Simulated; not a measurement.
B₂C₃. Total charge 0; singlet. Geometry r2SCAN-D4/def2-SVP, basis def2-TZVP.

```
atom    x (Å)    y (Å)    z (Å)
  B1  -0.6282  -1.2223  -0.7595
  B2   0.6653  -0.8829  -0.0257
  C3  -0.2131   1.4578   0.4574
  C4   0.7249   0.5651   0.5526
  C5  -0.5489   0.0823  -0.2249
```

| run | HOMO (eV) | LUMO (eV) |
| --- | --- | --- |
| A | -7.15 | -4.48 |
| B | -6.24 | -5.04 |
| C | -6.32 | -5.14 |
| D | -6.69 | -4.88 |
| E | -6.21 | -5.12 |

Another isomer (singlet) lies 0.75 eV lower at PBE0-D4/def2-TZVP; other spin states weren't run for this one.

**Question.** The runs used B97M-V, PBE, PBE0, r2SCAN, r2SCANh. Estimate which is which.

**Answer.** A PBE0 (25 % exact exchange); B B97M-V (0 % exact exchange); C r2SCAN (0 % exact exchange); D r2SCANh (10 % exact exchange); E PBE (0 % exact exchange). Exact exchange lowers occupied and raises empty levels; among semilocal functionals meta-GGAs tend to open the gap a little, and such runs are hard to tell apart. The gap grows from 1.08 eV (PBE) to 2.67 eV (PBE0). The restricted singlet is unstable towards broken spin symmetry in Hartree–Fock (as tested in another run); at PBE0-D4/def2-TZVP, B97M-V/def2-TZVP, r2SCAN-D4/def2-TZVP, r2SCANh-D4/def2-TZVP and others this wasn't settled.

Cost: 5 timed runs behind this (inputs of 5 atoms) took 1.8 to 5.5 s of wall time each (median 3 s), on 2 threads of Arm Neoverse V1. Of these: PBE0-D4/def2-TZVP single point, 1.8 s; r2SCAN-D4/def2-TZVP single point, 3 s; r2SCANh-D4/def2-TZVP single point, 3.4 s; B97M-V/def2-TZVP single point, 5.5 s. This isn't a like-for-like benchmark. The hosts were shared with other jobs. The program was a development build.
